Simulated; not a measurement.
Question: Name a neutral molecule of C, F, S, Si and H with HOMO energy (B3LYP/def2-TZVPP) between -7.50 and -7.20 eV and HOMO–LUMO gap (PBE/def2-TZVPP) between 5.35 and 5.65 eV (PBE0-D4/def2-TZVP geometry).

Answer: `C[Si](F)([SiH3])S` (-7.39 eV, 5.46 eV); `FCS[SiH3]` (-7.29 eV, 5.41 eV); `FC[SiH2]S` (-7.29 eV, 5.54 eV); `C[SiH](S)CF` (-7.23 eV, 5.63 eV). Other molecules can fit too; these were computed, each in one conformer that needn't be the lowest.

B3LYP here is the variant with VWN-RPA as its local correlation; programs differ in this.

Wall times of runs on species here: PBE0-D4/def2-TZVP vibrational analysis (3 runs), 1.8 to 3.5 min each. They ran on 2 to 4 threads of Arm Neoverse V1 or Arm Neoverse V2. Shared hosts; development build.
